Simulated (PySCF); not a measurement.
**A survey of ³¹P NMR shifts**

Computed data (PySCF): σ from GIAO-PBE0/pcSseg-1, geometry: GFN2-xTB. One conformer, rapidly exchanging positions averaged, no solvent model, no relativistic terms.

Shieldings were converted by a linear fit to measured shifts: ³¹P: δ = 270.09 − 0.828σ (rms 18.1 ppm, 64 shifts vs H3PO4, solution or neat liquid). A few per cent of atoms miss by over 2 rms, more outside the fitted compound classes.

Problem. Give the ³¹P shifts of `C#CC[P@@](C)(=O)N([SiH3])[SiH3]`, `C=CP(C)C(=O)OC`, `CCP(C)C[P@@H](C)=O`, `C#C[P@](=O)(O)CCC`, `C=C[P@@](=O)(O)C1CC1`, `CC(=O)P1(=O)CCC1`.

Solution. 
```csv
compound,environment,δ (ppm)
C#CC[P@@](C)(=O)N([SiH3])[SiH3],"phosphorus bonded to 2 C, N, O",20.4
C=CP(C)C(=O)OC,phosphorus bonded to 3 C,-21.4
[CH3:1][CH2:2][P:3]([CH3:4])[CH2:5][P@@H:6]([CH3:7])=[O:8],"P6: phosphorus bonded to 2 C, O, H",-7.5
[CH3:1][CH2:2][P:3]([CH3:4])[CH2:5][P@@H:6]([CH3:7])=[O:8],P3: phosphorus bonded to 3 C,-34.7
C#C[P@](=O)(O)CCC,"phosphorus bonded to 2 C, 2 O",15.8
C=C[P@@](=O)(O)C1CC1,"phosphorus bonded to 2 C, 2 O",31.9
CC(=O)P1(=O)CCC1,"phosphorus bonded to 3 C, O, in a 4-membered ring",15.4
```

Cost: 6 timed runs behind this (PBE0/pcSseg-1 NMR shielding; inputs of 17 to 22 atoms) took 26 s to 2.1 min of wall time each (median 30 s), on one thread of various AMD EPYC and Arm Neoverse processors (where recorded). Some hosts were shared, so the times are rough.
